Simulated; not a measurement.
Calculated with an electronic-structure code (gas phase, PBE0-D4/def2-TZVP geometries, no zero-point term in ΔE). CCSD(T)/CBS adds triple-zeta CCSD(T) − MP2 to the extrapolated MP2 energy (def2 sets, frozen cores). This one scheme is used for every species. DFT in def2-TZVPP. One conformer a species, not always the lowest.

Reaction (redistribution): `CCP(C)C` + `C[Si]S` → `CP(C)C` + `CC[Si]S`

**Question.** Is it downhill or uphill in electronic energy at CCSD(T)/CBS, and by how much? (Best estimate.)

**Answer.** The program gave: Uphill: ΔE = +0.15 eV.

**Question.** What do these levels give: r2SCAN-D4, B2PLYP, r2SCAN0, CAM-B3LYP, MP2/def2-SVP, HF/def2-TZVPP? (Best estimate.)

**Answer.** Computed: r2SCAN-D4 0.15, B2PLYP 0.14, r2SCAN0 0.15, CAM-B3LYP 0.13, MP2/def2-SVP 0.15, HF/def2-TZVPP 0.12 eV.

**Question.** What do rigid-rotor, harmonic-oscillator terms from PBE0-D4/def2-TZVP frequencies (298.15 K, 1 bar) make of the CCSD(T)/CBS value? (Estimate.)

**Answer.** Computed: ΔZPE = -0.01 eV, ΔH = +0.14 eV, ΔS = -10 J/(mol·K), ΔG = +0.18 eV.

Largest T1 diagnostic among the species: 0.014.

Leaving LDA and LC-ωPBE aside and taking each functional with its dispersion term where it has one, the values, not all of them listed here, spread over 0.02 eV, from BLYP-D4 to r2SCAN0-D4.

Wall times of runs on species here (7 to 16 atoms): BLYP-D4/def2-TZVPP single point (4 runs), 1.9 to 3.9 s each; PBE0-D4/def2-TZVP vibrational analysis (4 runs), 64 s to 6.8 min each. They ran on 2 to 4 threads of Arm Neoverse V1 or Arm Neoverse V2 (where recorded). Some hosts were shared, and the program was a development build.
